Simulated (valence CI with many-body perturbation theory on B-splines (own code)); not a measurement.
# E1 line list for Cf92+

Method: valence CI with perturbative core correlation (CI+MBPT): four valence electrons over a frozen Dirac-Fock core [He], radial functions for each j: 11 s, 11 p, 10 d, 8 f, 5 g, 2 h, with the one-electron correlation potential Σ1 (screened to all orders), the two-electron term Σ2, the three-electron term Σ3, Breit, model QED; selected single and double excitations, second order for the rest, scaled by the run's own slope (own B-spline code, finite nucleus).

The last digits are not significant, and no measured levels were compared; by estimate large intervals hold to a few tenths of a per cent, small ones and those within an open d or f shell to about a per cent. Among the levels kept, up to 990 cm⁻¹ of a level comes from second order outside the variational space, and about a tenth of that is noise between levels of different J, which matters for small intervals.

Lines 151 to 200 of 583 in falling wavelength, among levels below 2249.0 Ry, chosen from the strongest by gf and those to the six lowest levels. Wavelengths and rates use the calculated energies. Electric multipoles are in the length gauge, E1 and E2 with the static RPA response of the core. Weak lines are less certain than strong ones. Lines between different terms over intervals too small for the method are left out, as are lines whose strength nearly cancels. The highest levels of a list are the least certain.

Levels are named by their leading jj configuration (3d3/2^4 stands for four electrons in 3d with j = 3/2), which in mixed levels can hold well under half, so a name can repeat and another be missing. Letters in brackets count levels of one name in rising energy.

```csv
λ vac (Å),Upper,Lower,A (s⁻¹),S (a.u.)
6.942,(2s 2p1/2^2 3p3/2) J=2,(2s 2p1/2^2 3s) J=1,2.27e+13,1.87e-02
6.940,(2s 2p1/2 2p3/2 3p3/2) J=2 [d],(2s 2p1/2 2p3/2 3s) J=2 [c],7.72e+12,6.37e-03
6.928,(2s^2 2p1/2 3p3/2) J=2,(2s^2 2p1/2 3s) J=1,2.97e+13,2.44e-02
6.927,(2s 2p1/2 2p3/2 3p3/2) J=1 [d],(2s 2p1/2 2p3/2 3s) J=1 [c],6.69e+12,3.29e-03
6.923,(2s 2p1/2 2p3/2 3p3/2) J=1 [a],(2s 2p1/2 2p3/2 3s) J=2 [a],5.34e+12,2.62e-03
6.920,(2s^2 2p1/2 3p3/2) J=1,(2s^2 2p1/2 3s) J=1,1.02e+13,5.00e-03
6.920,(2s 2p1/2 2p3/2 3p3/2) J=0 [a],(2s 2p1/2 2p3/2 3s) J=1 [a],2.51e+13,4.11e-03
6.919,(2s 2p1/2 2p3/2 3d5/2) J=2 [c],(2p1/2^2 2p3/2 3s) J=2,2.38e+12,1.95e-03
6.908,(2s^2 2p1/2 3p3/2) J=1,(2s^2 2p1/2 3s) J=0,2.02e+13,9.87e-03
6.897,(2s^2 2p1/2 4d3/2) J=2,(2s 2p1/2 2p3/2 3s) J=2 [c],1.89e+12,1.53e-03
6.890,(2s 2p1/2 2p3/2 3p3/2) J=2 [b],(2s 2p1/2 2p3/2 3s) J=3,6.03e+12,4.87e-03
6.889,(2s 2p1/2 2p3/2 3p3/2) J=0 [b],(2s 2p1/2 2p3/2 3s) J=1 [b],2.36e+13,3.80e-03
6.888,(2s 2p1/2 2p3/2 3p3/2) J=1 [c],(2s 2p1/2 2p3/2 3s) J=0,1.30e+13,6.30e-03
6.886,(2p1/2^2 2p3/2 3p3/2) J=2,(2p1/2^2 2p3/2 3s) J=1,9.21e+12,7.42e-03
6.883,(2s 2p1/2 2p3/2 3d3/2) J=2 [b],(2s 2p1/2 2p3/2 3p1/2) J=2 [a],1.76e+12,1.42e-03
6.878,(2s 2p1/2 2p3/2 3p3/2) J=2 [d],(2s 2p1/2 2p3/2 3s) J=1 [b],1.24e+13,9.96e-03
6.870,(2s^2 2p3/2 3p3/2) J=2,(2s^2 2p3/2 3s) J=1,1.56e+13,1.25e-02
6.866,(2s 2p1/2^2 3p3/2) J=1,(2s 2p1/2^2 3s) J=1,1.04e+13,5.01e-03
6.862,(2s 2p1/2 2p3/2 3p3/2) J=1 [d],(2s 2p1/2 2p3/2 3s) J=1 [b],1.06e+13,5.09e-03
6.842,(2s 2p1/2 2p3/2 3p3/2) J=2 [a],(2s 2p1/2 2p3/2 3s) J=2 [a],1.13e+13,8.97e-03
6.836,(2s^2 2p1/2 4d3/2) J=2,(2s 2p1/2 2p3/2 3s) J=1 [b],3.13e+12,2.47e-03
6.833,(2p1/2^2 2p3/2 3p3/2) J=2,(2p1/2^2 2p3/2 3s) J=2,9.24e+12,7.27e-03
6.828,(2s 2p1/2 2p3/2 3p3/2) J=3 [b],(2s 2p1/2 2p3/2 3s) J=3,1.69e+13,1.86e-02
6.826,(2s 2p1/2 2p3/2 3d3/2) J=1 [b],(2s 2p1/2 2p3/2 3p1/2) J=2 [a],4.06e+12,1.91e-03
6.818,(2s^2 2p3/2 3p3/2) J=2,(2s^2 2p3/2 3s) J=2,1.56e+13,1.22e-02
6.812,(2s^2 2p1/2 4d3/2) J=1,(2s 2p1/2 2p3/2 3s) J=1 [b],8.51e+12,3.98e-03
6.806,(2s^2 2p1/2 3d5/2) J=2,(2s 2p1/2^2 3s) J=1,7.33e+12,5.70e-03
6.760,(2p1/2^2 2p3/2 3p3/2) J=0,(2p1/2^2 2p3/2 3s) J=1,3.14e+13,4.78e-03
6.739,(2s 2p1/2 2p3/2 3p3/2) J=2 [b],(2s 2p1/2 2p3/2 3s) J=2 [a],4.52e+12,3.41e-03
6.714,(2s^2 2p3/2 3p3/2) J=0,(2s^2 2p3/2 3s) J=1,3.33e+13,4.97e-03
6.670,(2s 2p1/2 2p3/2 3p3/2) J=3 [c],(2s 2p1/2 2p3/2 3s) J=2 [b],3.05e+12,3.13e-03
2.513,(2s^2 2p3/2^2) J=2,(2s 2p1/2^2 2p3/2) J=1,7.62e+11,2.98e-05
2.447,(2s^2 2p3/2^2) J=2,(2s 2p1/2^2 2p3/2) J=2,8.18e+11,2.96e-05
2.345,(2s 2p1/2^2 4p1/2) J=1,(2s 2p1/2^2 3d3/2) J=2,8.18e+13,1.56e-03
2.344,(2s 2p1/2^2 4p1/2) J=0,(2s 2p1/2^2 3d3/2) J=1,1.01e+14,6.39e-04
2.343,(2s^2 2p1/2 4p1/2) J=0,(2s^2 2p1/2 3d3/2) J=1,9.86e+13,6.26e-04
2.341,(2s^2 2p1/2 4p1/2) J=1,(2s^2 2p1/2 3d3/2) J=2,8.50e+13,1.62e-03
2.340,(2s 2p1/2^2 4s) J=1,(2s^2 2p1/2 3d5/2) J=2,5.27e+13,1.00e-03
2.333,(2s 2p1/2^2 4s) J=1,(2s 2p1/2^2 3p3/2) J=1,4.63e+13,8.70e-04
2.327,(2s^2 2p1/2 4s) J=0,(2s^2 2p1/2 3p3/2) J=1,2.81e+14,1.75e-03
2.326,(2s^2 2p1/2 4s) J=1,(2s^2 2p1/2 3p3/2) J=1,4.65e+13,8.65e-04
2.325,(2s 2p1/2^2 4s) J=0,(2s 2p1/2^2 3p3/2) J=1,2.80e+14,1.74e-03
2.325,(2s^2 2p1/2 4s) J=1,(2s^2 2p1/2 3p3/2) J=2,2.35e+14,4.37e-03
2.324,(2s 2p1/2^2 4s) J=1,(2s 2p1/2^2 3p3/2) J=2,1.75e+14,3.25e-03
2.225,(2s 2p1/2^2 4p3/2) J=1,(2s 2p1/2^2 3d5/2) J=2,4.40e+13,7.17e-04
2.223,(2s^2 2p1/2 4p3/2) J=1,(2s^2 2p1/2 3d5/2) J=2,3.73e+13,6.06e-04
2.219,(2s^2 2p1/2 4p3/2) J=2,(2s^2 2p1/2 3d5/2) J=3,4.14e+13,1.12e-03
2.217,(2s 2p1/2^2 4p3/2) J=2,(2s 2p1/2^2 3d5/2) J=3,3.81e+13,1.03e-03
2.142,(2s 2p1/2^2 4f5/2) J=2,(2s 2p1/2^2 3d5/2) J=2,5.58e+13,1.35e-03
2.135,(2s^2 2p1/2 4f5/2) J=2,(2s^2 2p1/2 3d5/2) J=2,3.89e+13,9.34e-04
```

The calculation behind this took 94 s on one thread of Arm Neoverse V1. The host was shared with other jobs.
